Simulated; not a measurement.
A set of 12 reactions (ligand exchange), with CCSD(T)/CBS values in kJ/mol:

| reaction | ΔE |
| --- | --- |
| `CCOBCl` + `O[SiH2][SiH3]` → `[SiH3][SiH2]OBCl` + `CCO` | 5.7 |
| `NBO` + `N[SiH3]` → `OBN[SiH3]` + NH₃ | -5.5 |
| `P[SiH2][AlH][Cl]` + `CCN[SiH3]` → `CCN([SiH3])P` + `[SiH3][AlH][Cl]` | 35.7 |
| `CO[SiH2]B(O)F` + CH₃SH → `CSB(O)F` + `CO[SiH3]` | -79.2 |
| `CBSCF` + `OC=[Se]` → `CBOC=[Se]` + `FCS` | -28.7 |
| `O=C[SiH]([SiH3])Cl` + `N[SiH](O)F` → `O[SiH](F)N[SiH3]` + `O=C[SiH2]Cl` | -48.0 |
| `O/C(F)=N/[SiH3]` + HI → `[SiH3]I` + `N=C(O)F` | -36.4 |
| `O[SiH](F)F` + `N[SiH2]F` → `O[SiH](F)N[SiH2]F` + H–F | 81.4 |
| `[F][AlH][O][SiH3]` + `N[SiH2]N` → `N[SiH2][NH][AlH][F]` + `O[SiH3]` | 60.6 |
| `[GeH3][CH2]CBr` + `CC#CS` → `CC#C[S][GeH3]` + `CCBr` | -65.0 |
| `O[SiH2]/C=C\[SiH](O)O` + `[AsH3]` → `O[SiH2][AsH2]` + `C=C[SiH](O)O` | -24.3 |
| `CN(C)[NH][Ga]([CH3])[CH3]` + H₂Se → `[CH3][Ga]([CH3])[SeH]` + `CN(C)N` | -64.8 |

Program: an electronic-structure code. Geometries: PBE0-D4/def2-TZVP. ΔE: electronic, gas phase. CCSD(T)/CBS adds triple-zeta CCSD(T) − MP2 to the extrapolated MP2 energy (def2 sets, frozen cores). This one scheme is used for every species. Double bonds are as drawn, so ΔE can hold a change between cis and trans. DFT in def2-TZVPP. B3LYP here is the variant with VWN-RPA as its local correlation; programs differ in this. Elements past krypton have def2 core potentials. For As, Br, Ga, Ge, I, Se outer-core shells are correlated without core-valence functions, which leaves a few kJ/mol of doubt a bond. Scalar relativity is left out up to krypton. One conformer a species, not always the lowest.

**Question.** Give the mean, mean absolute and largest difference (level minus CCSD(T)/CBS, kJ/mol) for: PBE-D4, r2SCAN-D4, B3LYP-D4, B2PLYP, PBE, PBE0, B3LYP, MP2/def2-TZVPP, SCS-MP2/def2-TZVPP, HF/def2-QZVPP, MP2/def2-QZVPP, SCS-MP2/def2-QZVPP, MP2/CBS(def2), CCSD/CBS(def2). (Estimate.)

**Answer.** The program gave:
```json
{"level": "PBE-D4", "mean": "3.7", "mean absolute": "6.6", "largest": "22.5"}
{"level": "r2SCAN-D4", "mean": "2.4", "mean absolute": "4.9", "largest": "8.8"}
{"level": "B3LYP-D4", "mean": "1.6", "mean absolute": "3.3", "largest": "7.7"}
{"level": "B2PLYP", "mean": "1.4", "mean absolute": "3.4", "largest": "10.9"}
{"level": "PBE", "mean": "4.4", "mean absolute": "8.3", "largest": "22.0"}
{"level": "PBE0", "mean": "2.1", "mean absolute": "6.9", "largest": "14.9"}
{"level": "B3LYP", "mean": "2.9", "mean absolute": "5.3", "largest": "15.6"}
{"level": "MP2/def2-TZVPP", "mean": "-1.2", "mean absolute": "2.7", "largest": "-8.2"}
{"level": "SCS-MP2/def2-TZVPP", "mean": "-1.0", "mean absolute": "3.7", "largest": "-10.8"}
{"level": "HF/def2-QZVPP", "mean": "-2.9", "mean absolute": "10.6", "largest": "21.0"}
{"level": "MP2/def2-QZVPP", "mean": "-1.6", "mean absolute": "2.4", "largest": "-8.1"}
{"level": "SCS-MP2/def2-QZVPP", "mean": "-1.3", "mean absolute": "3.3", "largest": "-10.6"}
{"level": "MP2/CBS(def2)", "mean": "-1.9", "mean absolute": "2.8", "largest": "-8.2"}
{"level": "CCSD/CBS(def2)", "mean": "-0.3", "mean absolute": "1.4", "largest": "2.7"}
```

The largest T1 diagnostic in the set is 0.017, for `CBOC=[Se]` (customary mark 0.02).

CCSD(T)/CBS is a level of theory with its own doubt, and the functionals carry their triple-zeta basis error, so these figures describe this set and don't rank the functionals.

Wall-clock times of runs on species here (2 to 20 atoms): PBE-D4/def2-TZVPP single point (48 runs), 0.2 to 12 s each on 2 to 4 threads, plus one NVIDIA H100 GPU for 4 of the runs; B3LYP-D4/def2-TZVPP single point (48 runs), 0.25 to 15 s each on 2 to 4 threads, plus one NVIDIA H100 GPU for 4 of the runs; r2SCAN-D4/def2-TZVPP single point (48 runs), 0.5 to 14 s each on 2 to 4 threads, plus one NVIDIA H100 GPU for 4 of the runs; MP2/def2-QZVPP single point (36 runs), 3.3 to 50 s each on 2 to 4 threads, plus one NVIDIA H100 GPU for 5 of the runs; PBE0-D4/def2-TZVP relaxation (48 runs), 0.76 s to 2.5 min each on 2 to 4 threads, plus one NVIDIA H100 GPU for 6 of the runs; PBE0-D4/def2-TZVP vibrational analysis (34 runs), 1.2 s to 5 min each on 2 to 4 threads. They ran on various AMD EPYC, Arm Neoverse and Intel Xeon processors (where recorded). Some hosts and some GPUs were shared with other jobs. The program was a development build.
